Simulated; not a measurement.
Z-matrix (Å, degrees):
```
C
O 1 1.401
H 1 1.094 2 109.8
H 1 1.094 2 109.8 3 118.8
H 1 1.096 2 112.3 3 -120.6
Al 2 1.671 1 136.0 3 120.4
Br 6 2.246 2 120.8 1 0.2
S 6 2.162 2 119.6 1 -179.8
H 8 1.346 6 91.4 2 0.0
```

The species carries charge 0 and has multiplicity 1.

Question: List the PBE0/def2-TZVPP orbital energies in eV. (An estimate is asked.)

Answer: Computed: Occupied: -13150.06, -2422.49, -1704.96, -1535.49, -1535.46, -1535.46, -1528.97, -522.66, -279.51, -238.79, -217.86, -179.11, -178.99, -178.97, -161.68, -161.60, -161.52, -114.77, -74.86, -74.76, -74.70, -72.61, -72.58, -72.57, -72.47, -72.47, -28.14, -21.51, -20.41, -19.14, -13.84, -12.75, -12.70, -11.99, -10.67, -9.43, -9.08, -8.82, -8.61, -8.54, -7.89. Lowest empty: -0.72, -0.37, 0.43, 1.39, 1.51, 2.57, 3.07, 3.29.
